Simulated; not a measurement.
Reactions of C₃H₉BO (`CCB(C)O`).

Calculated with an electronic-structure code (gas phase, PBE0-D4/def2-TZVP geometries, no zero-point term in ΔE). CBS: MP2 limit from def2 TZ/QZ plus the TZ coupled-cluster correction, frozen cores. This one scheme is used for every species. DFT in def2-TZVPP. Elements past krypton have def2 core potentials. For I outer-core shells are correlated without core-valence functions, which leaves a few kJ/mol of doubt a bond. One conformer a species, not always the lowest. Close contacts that the SMILES don't draw, and that count in the energies: O···B 1.67 Å in `BC(O)CC`.

```csv
reaction,PBE0-D4 (kcal/mol),HF/CBS(def2) (kcal/mol),ωB97X-V (kcal/mol),ωB97M-V (kcal/mol)
`CCB(C)O` + `B[Si](F)(F)F` → `CCB(C)F` + `B[Si](O)(F)F`,5.9,4.6,5.6,5.8
`CCB(C)O` + `I[SiH2]C1=NC1` → `CB(O)[SiH2]I` + `CCC1=NC1`,6.9,8.7,8.2,9.6
`CCB(C)O` + CH₃OH → `CCB(O)OC` + CH₄,-31.6,-34.8,-32.6,-32.7
`CCB(C)O` + `F[SiH2]N[SiH3]` → `CN([SiH3])[SiH2]F` + `CCBO`,22.6,21.9,21.9,22.8
`CCB(C)O` + `OCF` → `CB(O)OCF` + `CC`,-29.8,-34.7,-30.9,-31.0
`CCB(C)O` + CH₃OH → `COB(C)O` + `CC`,-32.0,-36.4,-32.9,-33.0
`CCB(C)O` + `CCCCC(C)CC` → `CCB(O)CC` + `CCCCC(C)C`,3.0,1.3,2.9,3.2
`CCB(C)O` + `CBNC` → `CBCC` + `CBNCO`,48.3,47.1,47.7,48.8
`CCB(C)O` + `N[SiH2]C=O` → `CCBO` + `CN[SiH2]C=O`,22.3,19.3,21.4,22.5
`CCB(C)O` → `BC(O)CC`,64.3,69.5,63.4,64.5
```

(1) Give the CCSD(T)/CBS values in the same order. (Estimate.)

Largest T1 diagnostic: 0.014, for `N[SiH2]C=O`.

Answers

(1) The program gave: 6.7, 9.5, -32.3, 22.6, -30.6, -32.5, 3.0, 49.3, 22.3, 64.9 kcal/mol.

Wall-clock times of runs on species here (5 to 26 atoms): PBE0-D4/def2-TZVPP single point (26 runs), 0.25 to 7.5 s each on 2 to 8 threads, plus one NVIDIA H100 GPU for 3 of the runs; PBE0-D4/def2-TZVP vibrational analysis (16 runs), 1.7 s to 4 min each on 2 to 4 threads, plus one NVIDIA H100 GPU for one of the runs. They ran on various AMD EPYC, Arm Neoverse and Intel Xeon processors (where recorded). Some hosts and some GPUs were shared with other jobs. The program was a development build.
